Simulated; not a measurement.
C$_{5}$H$_{12}$O$_{2}$Si (`C=CC[SiH](OC)OC`) from Hartree–Fock to CCSD(T)

```tsv
atom	x (Å)	y (Å)	z (Å)
C1	2.556	-1.619	1.040
C2	1.664	-1.559	0.058
C3	1.425	-0.384	-0.826
Si4	-0.076	0.566	-0.254
O5	-1.380	-0.403	-0.039
C6	-1.791	-0.966	1.183
O7	-0.415	1.650	-1.428
C8	-1.499	2.548	-1.364
H9	3.229	-0.793	1.248
H10	2.649	-2.500	1.664
H11	1.013	-2.415	-0.108
H12	2.281	0.299	-0.821
H13	1.251	-0.693	-1.862
H14	0.187	1.246	1.049
H15	-1.508	-0.339	2.036
H16	-1.348	-1.956	1.324
H17	-2.879	-1.070	1.173
H18	-1.457	3.165	-0.459
H19	-2.454	2.015	-1.381
H20	-1.449	3.207	-2.233
```

Charge 0, multiplicity 1. All single points use the PBE0-D4/def2-TZVP geometry. It is one conformer, not always the lowest. Frozen core, restricted reference, the Gaussian-basis code of the program. CBS rows extrapolate triple and quadruple zeta; past MP2 they add the triple-zeta difference.

```csv
basis,HF (Eh),MP2 corr.,CCSD corr.,(T),CCSD(T) total
def2-SVP,-634.68792,-1.15158,-1.23628,-0.03552,-635.95972
def2-TZVPP,?,-1.43596,?,-0.05966,?
def2-QZVPP,?,-1.53727,–,–,–
CBS(def2),-635.23470,-1.61232,?,as TZ,?
```

Fill in the withheld values. (Estimate.)

The calculation gave: def2-TZVPP HF (Eh): -635.20507; def2-TZVPP CCSD corr.: -1.50232; def2-TZVPP CCSD(T) total: -636.76705; def2-QZVPP HF (Eh): -635.23111; CBS(def2) CCSD corr.: -1.67867; CBS(def2) CCSD(T) total: -636.97303.

Wall-clock times of runs on this molecule (20 atoms): PBE0-D4/def2-SVP single point, 8.5 s; PBE0-D4/def2-TZVPP single point, 9.5 s; CCSD(T)/def2-SVP single point, 11 s; MP2/def2-QZVPP single point, 16 s; CCSD(T)/def2-TZVPP single point, 32 s; PBE0-D4/def2-TZVP relaxation, 71 s. They ran on one NVIDIA H100 GPU, with 3 threads (processor not recorded). Some GPUs were shared, and the program was a development build.
